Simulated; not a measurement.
Rg, configuration [Rn] 5f14 6d8 7s1 7p2 (a chosen configuration; the ground configuration is not known). Calculated with a radial shooting solver on a logarithmic mesh with Libxc functionals: Dirac Kohn-Sham, LDA (Slater exchange, Perdew-Wang correlation), spin-unpolarised, spherical densities, point nucleus; open shells are shared between the two j in proportion to 2j + 1.

X-ray form factor f0, the Fourier transform of the density (f0(0) = 111):

sin(theta)/lambda (1/angstrom)  f0 (electrons)
0.05                                   109.317
0.1                                    105.278
0.15                                   100.295
0.2                                     95.063
0.25                                    89.899
0.3                                     84.966
0.4                                     76.040
0.5                                     68.394
0.6                                     61.893
0.8                                     51.669
1                                       44.223
1.25                                    37.496
1.5                                     32.444
2                                       24.642

Time and hardware: the calculation behind this needed 0.31 s on one thread (processor not recorded).
